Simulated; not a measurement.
## Nudged elastic band run: ClGeH$_{5}$O

Input file:

```yaml
crystal:
  periodic: [false, false, false]
  atoms:
    - { symbol: Ge, position_ang: [-0.31256, 0.286816, -0.211426] }
    - { symbol: O, position_ang: [-0.183302, -0.558541, 1.353043] }
    - { symbol: H, position_ang: [-0.924613, -0.50891, 1.937793] }
    - { symbol: H, position_ang: [1.0252, 0.036569, -0.897901] }
    - { symbol: H, position_ang: [-0.55183, 1.778223, 0.048386] }
    - { symbol: H, position_ang: [-1.481852, -0.307991, -1.003792] }
    - { symbol: Cl, position_ang: [2.245863, -2.394875, 2.482531] }
    - { symbol: H, position_ang: [1.283795, -1.662791, 2.049066] }
basis:
  gaussian: { orbitals: def2-SVP }
hamiltonian:
  xc: hf
neb:
  order_check: false
  images: 5
  f_tol: 0.03
  max_iterations: 60
  final_atoms:
    - { symbol: Ge, position_ang: [0.51071999, 0.00474341, -0.47910346] }
    - { symbol: O, position_ang: [-0.77029177, -0.56867005, 2.54973928] }
    - { symbol: H, position_ang: [-1.36703628, -1.29811645, 2.62128052] }
    - { symbol: H, position_ang: [1.16529777, 0.23917438, -1.84054352] }
    - { symbol: H, position_ang: [0.41719232, 1.29448781, 0.31994819] }
    - { symbol: H, position_ang: [-0.82028352, -0.71648888, -0.63416258] }
    - { symbol: Cl, position_ang: [1.87186424, -1.33922215, 0.58888316] }
    - { symbol: H, position_ang: [0.09323825, -0.94740806, 2.6316584] }
  initial_path:
    images:
      - { positions_ang: [[-0.31256, 0.286816, -0.211426], [-0.183302, -0.558541, 1.353043], [-0.924613, -0.50891, 1.937793], [1.0252, 0.036569, -0.897901], [-0.55183, 1.778223, 0.048386], [-1.481852, -0.307991, -1.003792], [2.245863, -2.394875, 2.482531], [1.283795, -1.662791, 2.049066]] }
      - { positions_ang: [[-0.19909207, 0.21849004, -0.12465685], [-0.13782623, -0.42688233, 1.61979668], [-0.93950553, -0.4970002, 2.09987644], [1.18570163, 0.06680864, -0.73637796], [-0.59329954, 1.65380601, -0.08169056], [-1.21815338, -0.5744944, -0.88097676], [1.931521, -2.26551358, 1.87204437], [1.07135513, -1.50671418, 1.98968462]] }
      - { positions_ang: [[-0.08562414, 0.15016408, -0.03788769], [-0.09235047, -0.29522366, 1.88655037], [-0.95439805, -0.4850904, 2.26195988], [1.34620326, 0.09704829, -0.57485492], [-0.63476909, 1.52938901, -0.21176712], [-0.95445477, -0.8409978, -0.75816151], [1.61717899, -2.13615215, 1.26155775], [0.85891527, -1.35063736, 1.93030325]] }
      - { positions_ang: [[0.02784379, 0.08183813, 0.04888146], [-0.0468747, -0.16356499, 2.15330405], [-0.96929058, -0.4731806, 2.42404332], [1.50670489, 0.12728793, -0.41333188], [-0.67623863, 1.40497202, -0.34184367], [-0.69075615, -1.10750119, -0.63534627], [1.30283699, -2.00679073, 0.65107112], [0.6464754, -1.19456055, 1.87092187]] }
      - { positions_ang: [[0.18880253, 0.05613989, -0.12711351], [-0.28801372, -0.29860001, 2.28544913], [-1.10187248, -0.74815922, 2.48978906], [1.39290251, 0.16458341, -0.8890691], [-0.31176165, 1.36814395, -0.12124638], [-0.73393194, -0.97716376, -0.63495171], [1.49251274, -1.78426787, 0.6303418], [0.46206302, -1.11217638, 2.12450071]] }
      - { positions_ang: [[0.34976126, 0.03044165, -0.30310849], [-0.52915275, -0.43363503, 2.4175942], [-1.23445438, -1.02313784, 2.55553479], [1.27910014, 0.20187889, -1.36480631], [0.05271534, 1.33131588, 0.0993509], [-0.77710773, -0.84682632, -0.63455714], [1.68218849, -1.56174501, 0.60961248], [0.27765063, -1.02979222, 2.37807956]] }
      - { positions_ang: [[0.51071999, 0.00474341, -0.47910346], [-0.77029177, -0.56867005, 2.54973928], [-1.36703628, -1.29811645, 2.62128052], [1.16529777, 0.23917438, -1.84054352], [0.41719232, 1.29448781, 0.31994819], [-0.82028352, -0.71648888, -0.63416258], [1.87186424, -1.33922215, 0.58888316], [0.09323825, -0.94740806, 2.6316584]] }
```

Command:

```bash
$ dft run input.yaml --threads 1 --pin off --max-ram 2048MiB --backend cpu --events-out ev --progress --plain --runs-dir out
```

Output, in part (warnings, iteration lines, the closing report on the highest movable image, with atoms numbered from 0):

```
NEB end point (image 0): max|allowed force component| = 1.762e-2 eV/Å (the criterion of neb.relax_end_points is 1.000e-2)
NEB end point (image 6): max|allowed force component| = 2.926e-2 eV/Å (the criterion of neb.relax_end_points is 1.000e-2)
NEB iter   1: max|band force component| = 5.209e0 eV/Å  barrier→ = 2.5566 eV  barrier← = 3.0323 eV  Δτ_max = 0.2000 Å  (225 SCF iters)
NEB iter   2: max|band force component| = 2.024e0 eV/Å  barrier→ = 1.7350 eV  barrier← = 2.2107 eV  Δτ_max = 0.2000 Å  (157 SCF iters)
NEB iter   3: max|band force component| = 1.895e0 eV/Å  barrier→ = 1.1874 eV  barrier← = 1.6631 eV  Δτ_max = 0.1805 Å  (161 SCF iters)
NEB iter   4: max|band force component| = 7.158e-1 eV/Å  barrier→ = 0.9926 eV  barrier← = 1.4683 eV  Δτ_max = 0.1037 Å  (161 SCF iters)
NEB iter   5: max|band force component| = 5.262e-1 eV/Å  barrier→ = 0.9682 eV  barrier← = 1.4439 eV  CI = image 3  Δτ_max = 0.0914 Å  (163 SCF iters)
NEB iter   6: max|band force component| = 1.180e0 eV/Å  barrier→ = 0.9787 eV  barrier← = 1.4543 eV  CI = image 3  Δτ_max = 0.0467 Å  (164 SCF iters)
NEB iter   7: max|band force component| = 7.882e-1 eV/Å  barrier→ = 0.9554 eV  barrier← = 1.4311 eV  CI = image 3  Δτ_max = 0.0920 Å  (169 SCF iters)
NEB iter   8: max|band force component| = 3.373e-1 eV/Å  barrier→ = 0.9190 eV  barrier← = 1.3947 eV  CI = image 3  Δτ_max = 0.0922 Å  (155 SCF iters)
NEB iter   9: max|band force component| = 4.492e-1 eV/Å  barrier→ = 0.9093 eV  barrier← = 1.3849 eV  CI = image 3  Δτ_max = 0.0464 Å  (157 SCF iters)
NEB iter  10: max|band force component| = 4.216e-1 eV/Å  barrier→ = 0.9045 eV  barrier← = 1.3801 eV  CI = image 3  Δτ_max = 0.0462 Å  (160 SCF iters)
NEB iter  11: max|band force component| = 4.060e-1 eV/Å  barrier→ = 0.9011 eV  barrier← = 1.3768 eV  CI = image 3  Δτ_max = 0.0464 Å  (160 SCF iters)
NEB iter  12: max|band force component| = 2.352e-1 eV/Å  barrier→ = 0.8999 eV  barrier← = 1.3756 eV  CI = image 3  Δτ_max = 0.0918 Å  (159 SCF iters)
NEB iter  13: max|band force component| = 1.756e-1 eV/Å  barrier→ = 0.8990 eV  barrier← = 1.3747 eV  CI = image 3  Δτ_max = 0.1817 Å  (161 SCF iters)
NEB iter  14: max|band force component| = 2.509e-1 eV/Å  barrier→ = 0.8987 eV  barrier← = 1.3744 eV  CI = image 3  Δτ_max = 0.0929 Å  (145 SCF iters)
NEB iter  15: max|band force component| = 3.895e-1 eV/Å  barrier→ = 0.8985 eV  barrier← = 1.3742 eV  CI = image 3  Δτ_max = 0.0299 Å  (132 SCF iters)
NEB iter  16: max|band force component| = 2.712e-1 eV/Å  barrier→ = 0.8985 eV  barrier← = 1.3742 eV  CI = image 3  Δτ_max = 0.0464 Å  (131 SCF iters)
NEB iter  17: max|band force component| = 4.043e-1 eV/Å  barrier→ = 0.8985 eV  barrier← = 1.3741 eV  CI = image 3  Δτ_max = 0.0232 Å  (129 SCF iters)
NEB iter  18: max|band force component| = 2.943e-2 eV/Å  barrier→ = 0.8985 eV  barrier← = 1.3741 eV  CI = image 3  Δτ_max = 0.0000 Å  (293 SCF iters)
Total energy: -71080.37725970 eV, -2612.1556842839 hartree
Atom 0 at     0.097305    -0.051097    -0.077931 Å, force    -0.001179     0.000946     0.003205 eV/Å
Atom 1 at    -0.007684    -0.245641     1.896074 Å, force     0.006488    -0.012910    -0.001634 eV/Å
Atom 2 at    -0.815839    -0.135424     2.383638 Å, force    -0.001705     0.002398    -0.001696 eV/Å
Atom 3 at     1.482085     0.382395    -0.496008 Å, force    -0.000040    -0.000704     0.001094 eV/Å
Atom 4 at    -0.787802     1.214632     0.037560 Å, force    -0.000729     0.000697     0.000775 eV/Å
Atom 5 at    -0.708860    -1.079629    -0.840616 Å, force     0.000752    -0.000747     0.001033 eV/Å
Atom 6 at     1.399782    -2.306326     0.804295 Å, force     0.000023    -0.000828    -0.000476 eV/Å
Atom 7 at     0.441715    -1.110410     2.050688 Å, force    -0.003611     0.011148    -0.002302 eV/Å
Dipole moment:    -0.863712     0.882001     0.249876 e Å
```

The forces met the threshold. A vibrational analysis at the climbing image gives one clearly imaginary mode, 138i cm⁻¹: a first-order saddle point. The orbitals stay closed-shell, which can raise the energy where a bond breaks towards radicals; this wasn't checked here.

Final band (atoms are numbered from 1 in the order of the input):

```tsv
image	path coordinate (Å)	energy (eV)	Ge1–O2 (Å)	Cl7–H8 (Å)	Ge1–Cl7 (Å)
0	0.00	0.00	1.78	1.28	4.58
1	1.14	0.01	1.78	1.28	4.30
2	2.28	0.08	1.79	1.29	3.52
3	3.42	0.90	1.99	1.98	2.75
4	4.91	-0.10	3.08	2.29	2.22
5	6.39	-0.42	3.67	2.65	2.19
6	7.88	-0.48	3.34	2.74	2.19
```

The run took 2.6 min on 1 thread of Arm Neoverse V1 (shared host), peak memory 0.18 GiB.
